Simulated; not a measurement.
Reaction (ligand exchange at the Si–N bond): `[SiH3]/N=[CH]\[SnH3]` + `O[SiH](Br)O[SiH3]` → `[SiH3]O[SiH](Br)O[SiH3]` + `N=[CH][SnH3]`

Calculated with an electronic-structure code (gas phase, PBE0-D4/def2-TZVP geometries, no zero-point term in ΔE). CBS: MP2 limit from def2 TZ/QZ plus the TZ coupled-cluster correction, frozen cores. def2 core potentials past Kr. For Br, Sn outer-core shells are correlated without core-valence functions, which leaves a few kJ/mol of doubt a bond. Scalar relativity is left out up to krypton. Each species was taken in one conformer, which may not be the lowest.

`[SiH3]/N=[CH]\[SnH3]`:

Cartesian coordinates in Å:
```
Si -0.841 0.380 1.706
N -1.413 0.569 0.076
C -0.801 0.298 -0.988
Sn 1.224 -0.522 -1.259
H 0.548 -0.177 1.747
H -0.858 1.711 2.358
H -1.762 -0.542 2.413
H -1.325 0.485 -1.939
H 2.410 0.518 -0.611
H 1.370 -2.069 -0.553
H 1.448 -0.650 -2.950
```

`O[SiH](Br)O[SiH3]`:

Z-matrix (Å, degrees):
```
Si
Br 1 2.228
O 1 1.616 2 107.5
O 1 1.623 2 109.8 3 122.8
H 1 1.468 2 109.6 3 -120.2
Si 3 1.645 1 145.6 2 1.0
H 4 0.959 1 119.3 2 -48.7
H 6 1.484 3 109.9 1 64.7
H 6 1.483 3 110.2 1 -56.2
H 6 1.482 3 107.3 1 -176.0
```

`[SiH3]O[SiH](Br)O[SiH3]`:

Cartesian coordinates in Å:
```
Si -2.276 0.813 -0.593
O -1.492 -0.456 0.102
Si -0.154 -1.356 0.059
Br 0.510 -1.540 -2.056
O 1.036 -0.681 0.914
Si 2.310 0.358 0.844
H -2.764 0.427 -1.939
H -3.420 1.160 0.283
H -1.357 1.974 -0.708
H -0.446 -2.693 0.590
H 3.403 -0.237 0.037
H 2.770 0.587 2.233
H 1.882 1.643 0.234
```

`N=[CH][SnH3]`:

Z-matrix (Å, degrees):
```
Sn
C 1 2.158
H 1 1.709 2 109.2
H 1 1.709 2 109.2 3 -118.2
H 1 1.700 2 108.6 3 120.9
N 2 1.265 1 118.6 3 -120.1
H 2 1.101 1 118.9 3 59.9
H 6 1.024 2 111.7 1 180.0
```

| species | CCSD(T)/CBS(def2) energy (Eh) |
| --- | --- |
| `[SiH3]/N=[CH]\[SnH3]` | -600.01569 |
| `O[SiH](Br)O[SiH3]` | -3305.02778 |
| `[SiH3]O[SiH](Br)O[SiH3]` | -3595.34791 |
| `N=[CH][SnH3]` | -309.72288 |

(1) Work out ΔE.

Largest T1 diagnostic among the species: 0.015.

Results:

(1) ΔE = (-3595.34791) + (-309.72288) − (-600.01569) − (-3305.02778) = -0.02732 Eh = -17.1 kcal/mol.

In def2-TZVPP, CCSD(T) changes the Hartree–Fock value by +3.8 kcal/mol (the triples alone add +0.9 kcal/mol) and MP2 changes it by +4.3 kcal/mol. From PBE to PBE0 (25 % exact exchange), in def2-TZVPP and without D4, ΔE moves by −1.8 kcal/mol.

Wall times of runs on species here (8 to 13 atoms): PBE0-D4/def2-TZVPP single point (4 runs), 2 to 3.6 s each on 2 to 4 threads, plus one NVIDIA H100 GPU for one of the runs; PBE0-D4/def2-TZVP relaxation (4 runs), 20 s to 4.5 min each on 2 to 4 threads, plus one NVIDIA H100 GPU for one of the runs; CCSD(T)/def2-TZVPP single point (4 runs), 6 s to 3.7 min each on 2 to 4 threads, plus one NVIDIA H100 GPU for one of the runs; PBE0-D4/def2-TZVP vibrational analysis (2 runs), 99 s to 3 min each on 2 to 4 threads. They ran on various AMD EPYC and Arm Neoverse processors. The hosts and some GPUs were shared, and the program was a development build.
